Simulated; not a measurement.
Cost and result for the atomization energy of C3H7AlO (`CO[CH]1[CH2][AlH]1`) (12 atoms, 12 bonds).

```csv
atom,x (Å),y (Å),z (Å)
C1,0.550,-0.741,1.759
O2,0.588,-0.864,0.366
C3,0.234,0.317,-0.288
C4,0.002,0.175,-1.811
Al5,-1.492,0.954,-0.904
H6,0.821,-1.708,2.184
H7,1.261,0.017,2.119
H8,-0.454,-0.455,2.103
H9,0.943,1.129,-0.069
H10,0.784,0.524,-2.481
H11,-0.268,-0.859,-2.055
H12,-2.968,1.510,-0.922
```

The species carries charge 0 and has multiplicity 1. The geometry is a stationary point of PBE0-D4/def2-TZVP. It is one conformer, not always the lowest. Program: an electronic-structure code. All runs use 4 threads of an AMD EPYC 9R45 on a shared host. Times are those of one run each, without the atoms' runs, and a repeat can differ threefold. Electronic energies, without spin–orbit coupling; frozen cores. CCSD(T)/CBS adds CCSD(T) − MP2 in def2-TZVPP to the MP2 limit, and its time is that of the two runs behind it. T1 = 0.012. B3LYP takes the VWN-RPA correlation (the form of Gaussian; ORCA's B3LYP/G).

CCSD(T)/CBS is a level of theory with its own doubt, some kJ/mol a heavy atom from the limit and from the frozen cores, so smaller differences don't rank the functionals.

```
                             level  functions  wall time
   PBE-D4/def2-TZVPP (with forces)        264      1.2 s
                PBE0-D4/def2-TZVPP        264      1.4 s
r2SCAN-D4/def2-TZVPP (with forces)        264      1.9 s
 B3LYP-D4/def2-TZVPP (with forces)        264        2 s
                 B2PLYP/def2-TZVPP        264      2.4 s
                ωB97X-V/def2-TZVPP        264      3.2 s
  ωB97M-V/def2-TZVPP (with forces)        264      4.2 s
                    MP2/def2-QZVPP        508      9.5 s
                CCSD(T)/def2-TZVPP        264       49 s
                 CCSD(T)/CBS(def2)          –       58 s
```

(1) What atomization energy does each give, and how far from CCSD(T)/CBS? (An estimate is asked.)

Results:

(1) The calculation gave: 
| level | atomization (kJ/mol) | difference from CCSD(T)/CBS | per bond |
| --- | --- | --- | --- |
| PBE-D4/def2-TZVPP (with forces) | 4404.8 | 105.1 | 8.8 |
| PBE0-D4/def2-TZVPP | 4320.8 | 21.1 | 1.8 |
| r2SCAN-D4/def2-TZVPP (with forces) | 4324.1 | 24.4 | 2.0 |
| B3LYP-D4/def2-TZVPP (with forces) | 4295.7 | -4.0 | -0.3 |
| B2PLYP/def2-TZVPP | 4251.6 | -48.1 | -4.0 |
| ωB97X-V/def2-TZVPP | 4311.9 | 12.2 | 1.0 |
| ωB97M-V/def2-TZVPP (with forces) | 4315.1 | 15.4 | 1.3 |
| MP2/def2-QZVPP | 4325.3 | 25.6 | 2.1 |
| CCSD(T)/def2-TZVPP | 4189.1 | -110.6 | -9.2 |
| CCSD(T)/CBS(def2) | 4299.7 | 0.0 | 0.0 |

The D4 term adds +34.1 kJ/mol with B3LYP and +17.9 kJ/mol with PBE0; it sums over pairs of atoms, weighted by their polarisabilities, and B3LYP, whose exchange is more repulsive, gets the larger term. From PBE to PBE0 (25 % exact exchange), in def2-TZVPP and without D4, the atomization energy moves by −80.7 kJ/mol: exact exchange takes away binding that semilocal exchange gives to molecules. In def2-TZVPP, CCSD(T) changes the Hartree–Fock value by +1118.4 kJ/mol (the triples alone add +68.5 kJ/mol) and MP2 changes it by +1189.2 kJ/mol; breaking electron pairs costs correlation energy, which Hartree–Fock lacks.
